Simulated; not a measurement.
A set of 12 reactions (ligand exchange), with CCSD(T)/CBS values in kJ/mol:

```
                                                                reaction      ΔE
                 `[F][Zn][CH2]Cl` + `OB(O)O` → `OB(O)[O][Zn][F]` + `CCl`   -47.3
                                       `NB(S)Cl` + H–F → `NB(F)Cl` + H₂S   -70.4
         `[OH][Zr]([OH])([OH])[F]` + HI → `[OH][Zr]([OH])([F])[I]` + H₂O   -35.0
 `OB([SiH3])OCF` + `O[Si](Cl)(Cl)Cl` → `[SiH3]O[Si](Cl)(Cl)Cl` + `OBOCF`  -137.0
              `[Cl][InH][GeH3]` + `BNC` → `B[N](C)[GeH3]` + `[Cl][InH2]`    60.7
          `[SiH3]O[SiH2]O[SiH3]` + CH₃SH → `CS[SiH2]O[SiH3]` + `O[SiH3]`    60.3
`[BH2][SnH]([OH])[OH]` + `C=C[SiH2]N` → `BN[SiH2]C=C` + `[OH][SnH2][OH]`  -152.8
         `[OH][Al]([F])[F]` + `O[SiH3]` → `[OH][Al]([F])[O][SiH3]` + H–F    20.1
                  `O[SiH2][SiH](O)Cl` + HBr → `O[SiH](Cl)Br` + `O[SiH3]`  -113.5
                       `CB[BH][AlH][NH2]` + NH₃ → `CBBN` + `[NH2][AlH2]`   -79.3
     `[BH2][Ga]([OH])[F]` + `[OH][GaH2]` → `B[O][GaH2]` + `[OH][GaH][F]`  -130.6
             `CO[SiH](O)O` + `[OH][GeH3]` → `O[SiH](O)[O][GeH3]` + CH₃OH   -17.6
```

Gas-phase electronic energies from the program, PBE0-D4/def2-TZVP geometries. CCSD(T)/CBS is the MP2 limit (def2-TZVPP, def2-QZVPP) plus CCSD(T) − MP2 in def2-TZVPP, frozen cores. This one scheme is used for every species. DFT in def2-TZVPP. B3LYP here is the variant with VWN-RPA as its local correlation; programs differ in this. def2 core potentials past Kr. For Br, Ga, Ge, I, In, Sn, Zr outer-core shells are correlated without core-valence functions, which leaves a few kJ/mol of doubt a bond. Scalar relativity is left out up to krypton. Each species was taken in one conformer, which may not be the lowest. Close contacts that the SMILES don't draw, and that count in the energies: H···B 1.32 Å in `CB[BH][AlH][NH2]`.

(1) Give the mean, mean absolute and largest difference (level minus CCSD(T)/CBS, kJ/mol) for: PBE-D4, PBE0-D4, B3LYP-D4, ωB97X-V, ωB97M-V, B2PLYP, PBE0, HF/def2-TZVPP, MP2/def2-TZVPP, HF/def2-QZVPP, MP2/def2-QZVPP, SCS-MP2/def2-QZVPP, HF/CBS(def2), MP2/CBS(def2). (Best estimate.)

The largest T1 diagnostic in the set is 0.017, for `[OH][Zr]([OH])([OH])[F]` (customary mark 0.02).

CCSD(T)/CBS is a level of theory with its own doubt, and the functionals carry their triple-zeta basis error, so these figures describe this set and don't rank the functionals.

## Answers

(1) The program gave:
```
             level   mean  mean absolute  largest
            PBE-D4    6.9           10.5     24.8
           PBE0-D4    3.1            6.2     14.1
          B3LYP-D4   -1.3            6.8    -22.1
           ωB97X-V   -1.2            5.7    -19.6
           ωB97M-V   -1.3            4.9    -10.2
            B2PLYP   -2.5            6.4    -20.1
              PBE0    3.5            6.5     15.6
     HF/def2-TZVPP  -14.9           20.1    -92.0
    MP2/def2-TZVPP   -3.2            4.6    -10.3
     HF/def2-QZVPP  -15.6           21.2    -91.6
    MP2/def2-QZVPP   -2.3            4.7    -10.3
SCS-MP2/def2-QZVPP   -4.3            5.5    -13.6
      HF/CBS(def2)  -15.6           21.4    -91.5
     MP2/CBS(def2)   -1.3            4.9    -11.8
```

Wall times of runs on species here (2 to 13 atoms): PBE-D4/def2-TZVPP single point (45 runs), 0.2 to 6 s each on 2 to 4 threads, plus one NVIDIA H100 GPU for one of the runs; B3LYP-D4/def2-TZVPP single point (45 runs), 0.25 to 11 s each on 2 to 4 threads, plus one NVIDIA H100 GPU for one of the runs; B97M-V/def2-TZVPP single point (38 runs), 0.45 to 21 s each on 2 to 4 threads; CCSD(T)/def2-QZVPP single point (16 runs), 0.75 to 87 s each on 2 to 4 threads, plus one NVIDIA H100 GPU for 4 of the runs; MP2/def2-QZVPP single point (27 runs), 3.2 to 51 s each on 2 to 4 threads, plus one NVIDIA H100 GPU for 3 of the runs; PBE0-D4/def2-TZVP vibrational analysis (38 runs), 0.8 s to 5.3 min each on 2 to 4 threads, plus one NVIDIA H100 GPU for one of the runs. They ran on various AMD EPYC, Arm Neoverse and Intel Xeon processors (where recorded). Some hosts and some GPUs were shared, so the times are rough. The program was a development build.
